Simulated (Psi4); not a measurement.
scandium atom (Sc), doublet (the unrestricted SCF converged on an excited 3d² 4s¹ configuration, not on the 3d¹ 4s² ground state, and is spin-contaminated).

Input for Psi4:
```
memory 2 GB

molecule mol {
0 2
Sc    0.000000    0.000000    0.000000
}

set {
  basis def2-svp
  reference uks
}

energy('cam-b3lyp')
print_variables()
```

Q: Estimate the total energy that Psi4 with CAM-B3LYP/def2-SVP returns for this input.

A: -760.476314 Ha

Q: What is the computed <S^2> (CAM-B3LYP/def2-SVP)?

A: 1.751

Q: Give the number of basis functions at the level CAM-B3LYP/def2-SVP.

A: 31

The energy and <S^2> belong to this excited state: two 3d electrons share one spin and the 4s electron has the other, so the solution isn't a pure doublet. The energy shouldn't be used as that of ground-state scandium.
